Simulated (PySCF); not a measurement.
# Radial density of Ds⁹⁰⁺ (darmstadtium, charge +90)

UHF, [Ar] 3d2, high-spin 3F determinant. Calculation: PySCF 2.14, in an even-tempered Gaussian basis (16 s from 37 bohr⁻², ratio 2.5; 13 p from 48 bohr⁻², ratio 2.5; 7 d from 48 bohr⁻², ratio 2.5; 4 f from 170 bohr⁻², ratio 2.7; 3 g from 250 bohr⁻², ratio 2.7); scalar relativity by spin-free X2C-1e.

```csv
r (bohr),4πr²ρ (e/bohr),4πr²(ρα − ρβ)
0.0140,143.1,0.0987
0.0235,198.1,0.9324
0.0396,184.6,5.7722
0.0666,97.16,17.8766
0.112,105.5,17.3262
0.188,15.07,2.3446
0.317,0.1031,0.0203
```

Densities and radii are taken from the X2C orbitals without a picture-change correction, which distorts them close to the nucleus.

Spin-orbit coupling is strong in this species (close to jj coupling), so the high-spin LS determinant is a model state, not a physical level.

Run time: the PySCF run behind this took 26 s (wall time) on one thread of Arm Neoverse N1. The host was shared, so the time is rough. Work shared with other runs, such as the integrals, isn't counted.
